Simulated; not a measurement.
Stretching the N5–H6 bond in H6InN (SMILES N.[InH3]) (multiplicity 1 held, fragments rigid). Energies count from the point at 1.014 Å.
Geometry at that point (charge 0, multiplicity 1):
```xyz
8

In    -0.3196    -0.0495     0.2361
H      0.5399    -0.8025     1.5501
H     -0.7235     1.6402     0.3527
H     -1.2110    -1.0539    -0.8723
N      1.6192     0.2510    -1.1964
H      1.3560     0.6955    -2.0691
H      2.0478    -0.6421    -1.4135
H      2.3147     0.8332    -0.7427
```

Restricted levels (R-, RO-) in cc, def2 and unpolarised 6-31G sets keep to the state of the molecule at rest. Unrestricted levels (U-) break spin symmetry where that is lower. Active spaces are followed from a long bond inwards. Levels need not reach the same state.

Frozen-core correlation. Filled d and f shells under p-block atoms count as core.

Programs: an electronic-structure code. Values without a source in brackets are computed. In def2 rows elements past Kr take small-core potentials, without spin–orbit coupling.

Energies in kcal/mol.

```json
[
 {"R (Å)": "0.811", "U-HF/def2-SVP": "33.8", "R-MP2/def2-SVP": "36.7", "U-MP2/def2-SVP": "36.7", "R-SCS-MP2/def2-SVP": "36.9", "U-CCSD/def2-SVP": "36.8", "FIC-MRCISD+Q on CASSCF(2,2)/def2-SVP": "36.9"},
 {"R (Å)": "0.913", "U-HF/def2-SVP": "6.2", "R-MP2/def2-SVP": "7.6", "U-MP2/def2-SVP": "7.6", "R-SCS-MP2/def2-SVP": "7.7", "U-CCSD/def2-SVP": "7.6", "FIC-MRCISD+Q on CASSCF(2,2)/def2-SVP": "7.7"},
 {"R (Å)": "1.014", "U-HF/def2-SVP": "0.0", "R-MP2/def2-SVP": "0.0", "U-MP2/def2-SVP": "0.0", "R-SCS-MP2/def2-SVP": "0.0", "U-CCSD/def2-SVP": "0.0", "FIC-MRCISD+Q on CASSCF(2,2)/def2-SVP": "0.0"},
 {"R (Å)": "1.116", "U-HF/def2-SVP": "5.4", "R-MP2/def2-SVP": "4.0", "U-MP2/def2-SVP": "4.0", "R-SCS-MP2/def2-SVP": "3.9", "U-CCSD/def2-SVP": "3.9", "FIC-MRCISD+Q on CASSCF(2,2)/def2-SVP": "3.8"},
 {"R (Å)": "1.217", "U-HF/def2-SVP": "16.9", "R-MP2/def2-SVP": "14.1", "U-MP2/def2-SVP": "14.1", "R-SCS-MP2/def2-SVP": "13.8", "U-CCSD/def2-SVP": "13.7", "FIC-MRCISD+Q on CASSCF(2,2)/def2-SVP": "13.5"},
 {"R (Å)": "1.369", "U-HF/def2-SVP": "39.0", "R-MP2/def2-SVP": "33.8", "U-MP2/def2-SVP": "33.8", "R-SCS-MP2/def2-SVP": "33.3", "U-CCSD/def2-SVP": "33.0", "FIC-MRCISD+Q on CASSCF(2,2)/def2-SVP": "32.5"},
 {"R (Å)": "1.521", "U-HF/def2-SVP": "62.2", "R-MP2/def2-SVP": "54.7", "U-MP2/def2-SVP": "58.5", "R-SCS-MP2/def2-SVP": "53.9", "U-CCSD/def2-SVP": "53.0", "FIC-MRCISD+Q on CASSCF(2,2)/def2-SVP": "52.0"},
 {"R (Å)": "1.775", "U-HF/def2-SVP": "83.3", "R-MP2/def2-SVP": "86.1", "U-MP2/def2-SVP": "99.8", "R-SCS-MP2/def2-SVP": "84.6", "U-CCSD/def2-SVP": "82.9", "FIC-MRCISD+Q on CASSCF(2,2)/def2-SVP": "79.6"},
 {"R (Å)": "2.028", "U-HF/def2-SVP": "90.0", "R-MP2/def2-SVP": "110.6", "U-MP2/def2-SVP": "113.4", "R-SCS-MP2/def2-SVP": "108.2", "U-CCSD/def2-SVP": "103.6", "FIC-MRCISD+Q on CASSCF(2,2)/def2-SVP": "98.2"},
 {"R (Å)": "2.333", "U-HF/def2-SVP": "92.4", "R-MP2/def2-SVP": "130.6", "U-MP2/def2-SVP": "118.5", "R-SCS-MP2/def2-SVP": "126.9", "U-CCSD/def2-SVP": "114.5", "FIC-MRCISD+Q on CASSCF(2,2)/def2-SVP": "110.3"},
 {"R (Å)": "2.738", "U-HF/def2-SVP": "93.1", "R-MP2/def2-SVP": "143.8", "U-MP2/def2-SVP": "120.3", "R-SCS-MP2/def2-SVP": "137.6", "U-CCSD/def2-SVP": "117.7", "FIC-MRCISD+Q on CASSCF(2,2)/def2-SVP": "116.4"},
 {"R (Å)": "3.245", "U-HF/def2-SVP": "93.2", "R-MP2/def2-SVP": "144.2", "U-MP2/def2-SVP": "120.7", "R-SCS-MP2/def2-SVP": "134.2", "U-CCSD/def2-SVP": "118.3", "FIC-MRCISD+Q on CASSCF(2,2)/def2-SVP": "118.3"}
]
```

Doubts at one or more of the structures used: a spin-contaminated determinant (U-HF/def2-SVP, U-MP2/def2-SVP, U-CCSD/def2-SVP); a restricted determinant that unrestricted orbitals would lower (R-MP2/def2-SVP, R-SCS-MP2/def2-SVP); T1 above 0.05 (U-CCSD/def2-SVP).
